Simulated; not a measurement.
A set of 12 reactions (group exchange), with CCSD(T)/CBS values in kJ/mol:

```
                                                                           reaction      ΔE
                            `NB[SiH2][SeH]` + `C=CC=N` → `N=C[SeH]` + `C=C[SiH2]BN`    85.6
`BN(C)[SiH2][SiH3]` + `[CH3][AlH][CH]=N` → `N=[CH][AlH][CH2][SiH3]` + `BN(C)[SiH3]`    -9.4
              `B[Si](C)(F)S` + `C[SiH2]B[SiH3]` → `B[SiH](C)B[SiH3]` + `C[SiH](F)S`    -1.3
                `C=CC(O)F` + `[AlH2][CH2][SiH3]` → `C=[CH][AlH][CH2][SiH3]` + `OCF`   -28.0
             `C/C(O)=[CH]/[GaH2]` + `B1B[SiH2]1` → `[GaH2][B]1B[SiH2]1` + `C=C(C)O`   -21.2
                            `CN[Si](F)(F)NC` + `COCOC` → `CN[Si](F)(F)OC` + `CNCOC`   -40.0
                                          `C#CC(=C)O` + `BCl` → `C=C(O)BCl` + `C#C`   -38.1
    `[AlH2][CH2][SiH3]` + `O[SiH2]N[SiH3]` → `O[SiH2]N[SiH2][SiH3]` + `[CH3][AlH2]`    12.1
             `[OH][Zr]([OH])([F])[SeH]` + `C#C` → `C#[C][Zr]([OH])([OH])[F]` + H₂Se    73.9
                          `O[SiH2]S[SiH](O)O` + `C=C` → `C=C[SiH](O)S[SiH2]O` + H₂O   100.7
                           `BOCC` + `O[SiH](F)[SiH3]` → `B[Si](O)(F)[SiH3]` + `CCO`   181.7
                          `C=C(O)B([SiH3])Cl` + `COC` → `COB([SiH3])Cl` + `C=C(C)O`  -188.2
```

Gas-phase electronic energies from the program, PBE0-D4/def2-TZVP geometries. CCSD(T)/CBS adds triple-zeta CCSD(T) − MP2 to the extrapolated MP2 energy (def2 sets, frozen cores). This one scheme is used for every species. Functionals use def2-TZVPP. B3LYP here is the variant with VWN-RPA as its local correlation; programs differ in this. Elements past krypton have def2 core potentials. For Ga, Se, Zr outer-core shells are correlated without core-valence functions, which leaves a few kJ/mol of doubt a bond. Scalar relativity is left out up to krypton. One conformer a species, not always the lowest. Close contacts that the SMILES don't draw, and that count in the energies: S···B 2.10 Å in `B[Si](C)(F)S`.

Problem. Give the mean, mean absolute and largest difference (level minus CCSD(T)/CBS, kJ/mol) for: PBE-D4, PBE0-D4, B3LYP-D4, ωB97X-V, ωB97M-V, B2PLYP, PBE0, B3LYP, MP2/def2-TZVPP, CCSD/def2-TZVPP, CCSD(T)/def2-TZVPP, SCS-MP2/def2-QZVPP, HF/CBS(def2), CCSD/CBS(def2). (An estimate is asked.)

Solution. The calculation gave: 
```csv
level,mean,mean absolute,largest
PBE-D4,1.7,8.5,24.1
PBE0-D4,1.4,5.4,16.3
B3LYP-D4,0.8,3.4,-6.3
ωB97X-V,1.0,3.1,5.5
ωB97M-V,1.5,3.3,8.5
B2PLYP,1.2,3.3,9.3
PBE0,1.9,4.8,15.8
B3LYP,1.5,3.7,12.3
MP2/def2-TZVPP,0.9,3.9,8.6
CCSD/def2-TZVPP,-0.7,2.6,-6.2
CCSD(T)/def2-TZVPP,-0.2,1.9,-5.7
SCS-MP2/def2-QZVPP,0.2,3.8,8.5
HF/CBS(def2),-1.3,11.1,-43.9
CCSD/CBS(def2),-0.5,1.6,-7.1
```

The largest T1 diagnostic in the set is 0.017, for `C#[C][Zr]([OH])([OH])[F]` (customary mark 0.02).

CCSD(T)/CBS is a level of theory with its own doubt, and the functionals carry their triple-zeta basis error, so these figures describe this set and don't rank the functionals.

Wall times of runs on species here (3 to 15 atoms): PBE-D4/def2-TZVPP single point (45 runs), 0.25 to 8 s each on 2 to 4 threads, plus one NVIDIA H100 GPU for 5 of the runs; B3LYP-D4/def2-TZVPP single point (45 runs), 0.25 to 17 s each on 2 to 4 threads, plus one NVIDIA H100 GPU for 5 of the runs; wB97X-V/def2-TZVPP single point (45 runs), 0.5 to 16 s each on 2 to 4 threads, plus one NVIDIA H100 GPU for 5 of the runs; wB97M-V/def2-TZVPP single point (45 runs), 0.55 to 24 s each on 2 to 4 threads, plus one NVIDIA H100 GPU for 5 of the runs; PBE0-D4/def2-TZVP relaxation (45 runs), 0.8 s to 7.6 min each on 2 to 4 threads, plus one NVIDIA H100 GPU for 5 of the runs; PBE0-D4/def2-TZVP vibrational analysis (27 runs), 0.8 s to 5 min each on 2 to 4 threads. They ran on various AMD EPYC, Arm Neoverse and Intel Xeon processors (where recorded). Some hosts and some GPUs were shared, and the program was a development build.
